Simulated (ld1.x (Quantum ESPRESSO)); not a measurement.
Cutoff test, manganese, ultrasoft

- Element: Mn
- Generator: ld1.x (Quantum ESPRESSO) 7.5
- Type: ultrasoft
- Functional: PW91
- Relativity: scalar-relativistic
- Frozen core: [Ne]
- Valence charge: 15
- Reference configuration: 3s2 3p6 3d5 4s2 4p0
- Partial waves: 3s (bound): rcut 1.15, rcutus 1.20 bohr; 4s (bound): rcut 1.15, rcutus 1.20 bohr; 3p (bound): rcut 1.25, rcutus 1.35 bohr; 4p (bound, empty): rcut 1.25, rcutus 1.35 bohr; 3d (bound): rcut 2.00, rcutus 2.10 bohr; 3d channel at -0.15 Ry: rcut 2.00, rcutus 2.10 bohr
- Local potential: all-electron potential smoothed inside 1.05 bohr (lloc = -2)
- Core correction: none
- Augmentation charge: PSQ, inside the norm-conserving radii

The pseudo-atom Hamiltonian at the reference potential is diagonalised in spherical Bessel functions j_l(qr) that vanish at 20 bohr, with q² up to the cutoff. All-electron valence levels (Ry): 3s -6.3120, 4s -0.3792, 3p -4.0158, 4p -0.1042, 3d -0.5030.

Problem. How do the lowest levels (Ry) of each channel move with the cutoff, and are there ghosts?

Solution.

```json
{"cutoff (Ry)": "8", "s #1": "-5.3798", "s #2": "-0.2830", "p #1": "-2.4027", "p #2": "-0.0424", "p #3": "0.0710", "d #1": "-0.1453", "d #2": "0.0662", "f #1": "0.1155", "f #2": "0.2301", "Σ f·Δε (mRy)": "13524.3"}
{"cutoff (Ry)": "12", "s #1": "-5.8961", "s #2": "-0.3281", "p #1": "-3.2184", "p #2": "-0.0632", "p #3": "0.0635", "d #1": "-0.3983", "d #2": "0.0620", "f #1": "0.1155", "f #2": "0.2301", "Σ f·Δε (mRy)": "6241.8"}
{"cutoff (Ry)": "15", "s #1": "-6.0480", "s #2": "-0.3432", "p #1": "-3.5960", "p #2": "-0.0745", "p #3": "0.0601", "d #1": "-0.4579", "d #2": "0.0614", "f #1": "0.1155", "f #2": "0.2301", "Σ f·Δε (mRy)": "3345.0"}
{"cutoff (Ry)": "21", "s #1": "-6.2429", "s #2": "-0.3653", "p #1": "-3.8590", "p #2": "-0.0845", "p #3": "0.0574", "d #1": "-0.5008", "d #2": "0.0608", "f #1": "0.1155", "f #2": "0.2301", "Σ f·Δε (mRy)": "1117.7"}
{"cutoff (Ry)": "30", "s #1": "-6.3004", "s #2": "-0.3744", "p #1": "-3.9899", "p #2": "-0.0929", "p #3": "0.0552", "d #1": "-0.5026", "d #2": "0.0608", "f #1": "0.1155", "f #2": "0.2301", "Σ f·Δε (mRy)": "190.5"}
{"cutoff (Ry)": "40", "s #1": "-6.3113", "s #2": "-0.3781", "p #1": "-4.0124", "p #2": "-0.0977", "p #3": "0.0540", "d #1": "-0.5029", "d #2": "0.0607", "f #1": "0.1155", "f #2": "0.2301", "Σ f·Δε (mRy)": "24.5"}
{"cutoff (Ry)": "45", "s #1": "-6.3116", "s #2": "-0.3785", "p #1": "-4.0148", "p #2": "-0.1003", "p #3": "0.0534", "d #1": "-0.5029", "d #2": "0.0607", "f #1": "0.1155", "f #2": "0.2301", "Σ f·Δε (mRy)": "8.5"}
{"cutoff (Ry)": "55", "s #1": "-6.3117", "s #2": "-0.3791", "p #1": "-4.0150", "p #2": "-0.1028", "p #3": "0.0528", "d #1": "-0.5029", "d #2": "0.0607", "f #1": "0.1155", "f #2": "0.2301", "Σ f·Δε (mRy)": "5.9"}
{"cutoff (Ry)": "70", "s #1": "-6.3119", "s #2": "-0.3792", "p #1": "-4.0155", "p #2": "-0.1041", "p #3": "0.0525", "d #1": "-0.5030", "d #2": "0.0607", "f #1": "0.1155", "f #2": "0.2301", "Σ f·Δε (mRy)": "2.2"}
{"cutoff (Ry)": "80", "s #1": "-6.3120", "s #2": "-0.3792", "p #1": "-4.0157", "p #2": "-0.1041", "p #3": "0.0525", "d #1": "-0.5030", "d #2": "0.0607", "f #1": "0.1155", "f #2": "0.2301", "Σ f·Δε (mRy)": "0.8"}
{"cutoff (Ry)": "100", "s #1": "-6.3120", "s #2": "-0.3792", "p #1": "-4.0158", "p #2": "-0.1041", "p #3": "0.0525", "d #1": "-0.5030", "d #2": "0.0607", "f #1": "0.1155", "f #2": "0.2301", "Σ f·Δε (mRy)": "0.6"}
{"cutoff (Ry)": "400", "s #1": "-6.3121", "s #2": "-0.3792", "p #1": "-4.0158", "p #2": "-0.1042", "p #3": "0.0525", "d #1": "-0.5030", "d #2": "0.0607", "f #1": "0.1155", "f #2": "0.2301", "Σ f·Δε (mRy)": "0.0"}
```

Result: no extra level below or beside the all-electron valence levels (s, p, d, f tested); 10 mRy is reached at 45 Ry and 1 mRy at 80 Ry.

Its largest configuration-test error is -447 meV.

Timing: the run behind this needed 4 s of wall time on one thread (processor not recorded).
